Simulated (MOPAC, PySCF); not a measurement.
Ge8F8 cube `[F][Ge]12[Ge]3([F])[Ge]4([F])[Ge]1([F])[Ge]1([F])[Ge]2([F])[Ge]3([F])[Ge]41[F]`, neutral singlet in the gas phase. 

Cartesian coordinates (Å):
SMILES: [F][Ge]12[Ge]3([F])[Ge]4([F])[Ge]1([F])[Ge]1([F])[Ge]2([F])[Ge]3([F])[Ge]41[F]
```xyz
16

F     -0.0213     3.8507     2.7585
Ge     0.0021     2.4070     1.7081
Ge     1.5776     0.2924     1.3243
F      3.0895    -0.0301     2.1908
Ge     0.0080    -1.8759     0.8931
F     -0.0145    -3.0916     2.1832
Ge    -1.5625     0.2909     1.3196
F     -3.0852    -0.0296     2.1673
Ge    -1.5667    -0.2956    -1.3250
F     -3.1079    -0.0015    -2.1491
Ge    -0.0037     1.8810    -0.9068
F     -0.0313     3.0987    -2.1947
Ge     1.5841    -0.2790    -1.3275
F      3.1099     0.0364    -2.1719
Ge     0.0167    -2.3988    -1.7184
F      0.0051    -3.8550    -2.7515
```
Charge 0, spin multiplicity 1.

The cage has a cube's bonds but is stretched along one body diagonal. It is nearly centrosymmetric, so the small dipoles only reflect slight leftover asymmetry in the geometry; with exact inversion symmetry they would vanish.

All levels are single points at this geometry (PBE-D3(BJ)/def2-SVP); Pople sets use spherical d functions. Orbital energies aren't observables, and empty levels follow the basis.

```csv
level,HOMO (eV),LUMO (eV),gap (eV),dipole (D),"vertical IE, Delta-SCF (eV)"
B3LYP-D3(BJ)/def2-SVP in PySCF,-7.12,-4.29,2.83,0.13,8.68
B3LYP/6-31G* in PySCF,-7.04,-4.21,2.83,0.12,8.59
PBE/6-31G* in PySCF,-6.28,-4.62,1.66,0.10,–
AM1 in MOPAC,-9.77,-4.16,5.61,0.14,–
PM6 in MOPAC,-8.93,-4.12,4.81,0.14,–
PM7 in MOPAC,-8.01,-3.60,4.41,0.28,–
```
